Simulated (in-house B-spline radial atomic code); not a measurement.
Atomic self-consistent-field run: Es VII (Es6+). Level of theory: scalar-relativistic (X2C) PW91, spin-polarised, spherical fractional occupations, Fermi nucleus of rms radius 5.85048 fm; calculated with a B-spline radial code for spherical atoms.

Command:
```bash
python run_scf.py task.json out
```
Settings (nuclear radius in fm, mass in u):
```
Z                99
configuration    [Rn] 5f7
hamiltonian      x2c
method           pw91,pw91
spin_polarised   True
nucleus          fermi
rms_radius       5.85048
atomic_mass      252.08298
speed_of_light   137.035999084
```

Output (hartree, bohr):
```
 radial grid: 68 intervals, B-splines of order 8, outer radius 28.6567 bohr

 iter        energy (Eh)    residual
    1      -33809.950199    1.94e+00
    2      -33826.450122    7.37e-01
    3      -33836.105353    1.92e-01
    4      -33836.617705    6.54e-02
    5      -33836.661404    2.11e-02
    6      -33836.669258    4.04e-03
    7      -33836.669456    1.51e-03
    8      -33836.669526    9.80e-05
    9      -33836.669526    5.60e-06
   10      -33836.669526    1.86e-07

 total energy                    -33836.66953
 kinetic                           43322.2200
 electron-nucleus                 -88841.3982
 Hartree                           12242.0661
 exchange-correlation               -559.5574

 orbital      occ     eigenvalue          <r>       <r^2>       <1/r>       r_max
 1s up      1.000     -5085.9363    0.0112087 0.000184554     166.921    0.005946
 1s down    1.000     -5085.9364    0.0112087 0.000184554     166.921    0.005946
 2s up      1.000      -980.7912    0.0500326  0.00304455      40.463     0.04272
 2s down    1.000      -980.7897    0.0500323  0.00304452     40.4632     0.04272
 2p up      3.000      -801.1818     0.047748  0.00281756     27.4207     0.03656
 2p down    3.000      -801.1803    0.0477477  0.00281751     27.4208     0.03656
 3s up      1.000      -255.8407     0.131448   0.0199513     14.0542      0.1225
 3s down    1.000      -255.7980     0.131439   0.0199488     14.0557      0.1224
 3p up      3.000      -206.5969     0.136744   0.0218308     10.6665      0.1262
 3p down    3.000      -206.5520     0.136734   0.0218279     10.6676      0.1262
 3d up      5.000      -165.0076     0.126113   0.0185901     9.49612       0.104
 3d down    5.000      -164.9717     0.126099   0.0185862     9.49715       0.104
 4s up      1.000       -70.2749     0.283908   0.0911803     5.88171      0.2719
 4s down    1.000       -70.2481     0.283942   0.0911962     5.87984      0.2719
 4p up      3.000       -54.1211     0.307432    0.107505     4.71627      0.2925
 4p down    3.000       -54.0985     0.307429     0.10749     4.71552      0.2925
 4d up      5.000       -38.4825     0.319751     0.11764     4.16206      0.2965
 4d down    5.000       -38.4572     0.319685    0.117567     4.16198      0.2966
 5s up      1.000       -18.6066     0.578313    0.373988     2.61447      0.5547
 5s down    1.000       -18.4774     0.576723    0.372001     2.62538      0.5536
 5p up      3.000       -13.3981     0.650083    0.474194     2.13893      0.6165
 5p down    3.000       -13.2363     0.648164    0.471594     2.14811       0.615
 4f up      7.000       -23.1114     0.310258    0.111881     3.80415      0.2537
 4f down    7.000       -23.0709     0.310147    0.111752     3.80436      0.2538
 5d up      5.000        -8.0806     0.750014    0.637241     1.78048      0.6899
 5d down    5.000        -7.8945      0.74854     0.63542      1.7868      0.6876
 6s up      1.000        -5.0609      1.20937     1.62626     1.14111       1.135
 6s down    1.000        -4.9117       1.2214     1.65902     1.12563       1.141
 6p up      3.000        -3.6510      1.43432     2.29104    0.914915       1.329
 6p down    3.000        -3.5431      1.45492     2.35676    0.897804       1.341
 5f up      7.000        -3.2539     0.984587      1.1324     1.31758      0.8209
```

Time taken, with all properties: 0.34 s on 1 thread of Arm Neoverse V2, with other jobs on the host.

One-electron X2C: radii and densities carry no picture-change correction, so inner-shell <1/r> comes out high (for 1s by about 2 % at Z = 33, 5 % at 54, 10 % at 75, 30 % at 118) and <r> low.
